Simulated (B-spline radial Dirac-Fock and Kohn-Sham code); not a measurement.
**Electron momentum distribution of Ds⁷⁴⁺: Compton profiles**

System: Ds⁷⁴⁺, [Ar] 3d10 4s2 4p6 (predicted ground configuration).

These are calculated numbers from a radial B-spline solver; the model is the impulse approximation on configuration-average Dirac-Fock orbitals. pz is in atomic units of momentum; subshell profiles are per electron, for a selection of subshells; open shells are spread over both j values by their weights.

```
 pz   J total   J 2s1/2   J 4s1/2   J 4p3/2
  0     1.012    0.0199    0.0737    0.0519
0.8     1.008    0.0198    0.0722    0.0518
  1     1.006    0.0198    0.0714    0.0518
1.2     1.004    0.0198    0.0704    0.0518
1.4     1.001    0.0198    0.0692    0.0518
1.6    0.9973    0.0198    0.0679    0.0517
1.8    0.9934    0.0197    0.0664    0.0516
  2    0.9890    0.0197    0.0648    0.0515
2.5    0.9759    0.0196    0.0603    0.0511
  3    0.9598    0.0196    0.0553    0.0504
  4    0.9187    0.0193    0.0445    0.0479
  5    0.8672    0.0190    0.0339    0.0436
  7    0.7468    0.0183    0.0182    0.0312
 10    0.5821    0.0168    0.0103    0.0134
 15    0.4230    0.0137   0.00881   0.00572
 20    0.3077    0.0103   0.00379   0.00484
 30    0.1474   0.00491   0.00109  0.000871
 40   0.07909   0.00198  0.000820  0.000447
 60   0.02924  0.000498  0.000114  0.000268
100  0.007798  0.000401  3.16e-05  3.19e-05
```

J(0) = 1.012. The 4p3/2 subshell gives the largest part, 21 %.

Mean momentum ⟨p⟩ by subshell (a.u.): 1s1/2 167, 2s1/2 59.0, 2p1/2 75.2, 2p3/2 51.3, 3s1/2 28.3, 3p1/2 33.4, 3p3/2 26.6, 3d3/2 31.6, 3d5/2 29.9, 4s1/2 17.0, 4p1/2 19.1, 4p3/2 16.5.
